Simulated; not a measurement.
A set of 12 reactions (redistribution), with CCSD(T)/CBS values in kJ/mol:

```json
{"reaction": "`C[SiH2][NH][ZnH]` + `[CH3][GaH][Cl]` → `C[SiH2][GaH][Cl]` + `C[NH][ZnH]`", "ΔE": "142.2"}
{"reaction": "`C=[C](N)[GaH][CH3]` + `FBS` → `[CH3][GaH][SH]` + `C=C(N)BF`", "ΔE": "-57.7"}
{"reaction": "`B[SiH2]C(F)Cl` + `BO[CH2][GeH3]` → `B[SiH2][CH2][GeH3]` + `BOC(F)Cl`", "ΔE": "-73.1"}
{"reaction": "`B1CO[SiH2]1` + `F[SiH2][CH2][AlH2]` → `F[SiH2]B1CO[SiH2]1` + `[CH3][AlH2]`", "ΔE": "34.2"}
{"reaction": "`[NH2][Al]([F])[SiH3]` + `[F][Al]([F])[F]` → `[F][Al]([F])[SiH3]` + `[NH2][Al]([F])[F]`", "ΔE": "-10.8"}
{"reaction": "`[GeH3][SiH]1CS1` + `[F][SnH3]` → `F[SiH]1CS1` + `[GeH3][SnH3]`", "ΔE": "-103.3"}
{"reaction": "`O[Si](O)(O)Cl` + `N[SiH2]S[SiH2]N` → `O[SiH](O)O` + `N[SiH2]S[SiH](N)Cl`", "ΔE": "-2.9"}
{"reaction": "`CC[SiH](Cl)OC` + `C[S][Al]([F])[SiH3]` → `CO[SiH](Cl)SC` + `C[CH2][Al]([F])[SiH3]`", "ΔE": "64.7"}
{"reaction": "`C[O][GeH]([F])[O]C` + `O=COC(F)[SiH3]` → `C[O][Ge]([F])([F])[O]C` + `O=COC[SiH3]`", "ΔE": "-136.1"}
{"reaction": "`NC[SiH2]O` + `B[CH2][Zn][CH3]` → `B[SiH2]CN` + `[CH3][Zn][CH2]O`", "ΔE": "305.0"}
{"reaction": "`BB(N)[SiH3]` + `FC(F)[O][ZnH]` → `NB([SiH3])[O][ZnH]` + `BC(F)F`", "ΔE": "-76.9"}
{"reaction": "`[NH2][Cd][OH]` + `C[S][GeH3]` → `C[S][Cd][OH]` + `[NH2][GeH3]`", "ΔE": "-42.0"}
```

Gas-phase electronic energies from the program, PBE0-D4/def2-TZVP geometries. CCSD(T)/CBS adds triple-zeta CCSD(T) − MP2 to the extrapolated MP2 energy (def2 sets, frozen cores). This one scheme is used for every species. DFT in def2-TZVPP. B3LYP here is the variant with VWN-RPA as its local correlation; programs differ in this. Elements past krypton have def2 core potentials. For Cd, Ga, Ge, Sn outer-core shells are correlated without core-valence functions, which leaves a few kJ/mol of doubt a bond. Scalar relativity is left out up to krypton. One conformer a species, not always the lowest. Close contacts that the SMILES don't draw, and that count in the energies: Zn···N 2.18 Å in `NB([SiH3])[O][ZnH]`.

(1) Give the mean, mean absolute and largest difference (level minus CCSD(T)/CBS, kJ/mol) for: PBE0-D4, ωB97X-V, ωB97M-V, B2PLYP, r2SCAN, PBE0, B3LYP, SCS-MP2/def2-TZVPP, HF/def2-QZVPP, MP2/def2-QZVPP, SCS-MP2/def2-QZVPP, HF/CBS(def2), MP2/CBS(def2), CCSD/CBS(def2). (An estimate is asked.)

The largest T1 diagnostic in the set is 0.016, for `NB([SiH3])[O][ZnH]` (customary mark 0.02).

CCSD(T)/CBS is a level of theory with its own doubt, and the functionals carry their triple-zeta basis error, so these figures describe this set and don't rank the functionals.

Answers

(1) The calculation gave: 
| level | mean | mean absolute | largest |
| --- | --- | --- | --- |
| PBE0-D4 | -1.2 | 6.5 | -18.1 |
| ωB97X-V | -0.3 | 4.6 | -12.7 |
| ωB97M-V | 0.3 | 2.3 | 6.9 |
| B2PLYP | -0.2 | 2.6 | 7.4 |
| r2SCAN | 0.4 | 4.3 | 16.7 |
| PBE0 | -1.3 | 7.1 | -19.7 |
| B3LYP | -0.9 | 7.2 | -16.0 |
| SCS-MP2/def2-TZVPP | 0.3 | 2.8 | -6.8 |
| HF/def2-QZVPP | -2.7 | 6.6 | -19.0 |
| MP2/def2-QZVPP | 1.3 | 5.4 | 17.4 |
| SCS-MP2/def2-QZVPP | 0.5 | 2.7 | 6.9 |
| HF/CBS(def2) | -2.7 | 6.7 | -19.0 |
| MP2/CBS(def2) | 1.3 | 5.1 | 17.3 |
| CCSD/CBS(def2) | -0.6 | 1.1 | -3.1 |

Wall-clock times of runs on species here (4 to 15 atoms): PBE0-D4/def2-TZVPP single point (48 runs), 0.35 to 38 s each on 2 to 4 threads, plus one NVIDIA H100 GPU for 7 of the runs; B97M-V/def2-TZVPP single point (33 runs), 0.7 to 15 s each on 2 to 4 threads, plus one NVIDIA H100 GPU for 2 of the runs; wB97M-V/def2-TZVPP single point (48 runs), 0.95 to 21 s each on 2 to 4 threads, plus one NVIDIA H100 GPU for 7 of the runs; PBE0-D4/def2-TZVP relaxation (48 runs), 1.9 s to 2.2 min each on 2 to 4 threads, plus one NVIDIA H100 GPU for 7 of the runs; CCSD(T)/def2-TZVPP single point (42 runs), 2.7 s to 11 min each on 2 to 4 threads, plus one NVIDIA H100 GPU for 8 of the runs; CCSD(T)/def2-QZVPP single point (4 runs), 6.5 s to 6.2 min each on 2 to 4 threads, plus one NVIDIA H100 GPU for one of the runs. They ran on various AMD EPYC, Arm Neoverse and Intel Xeon processors (where recorded). Some hosts and some GPUs were shared, and the program was a development build.
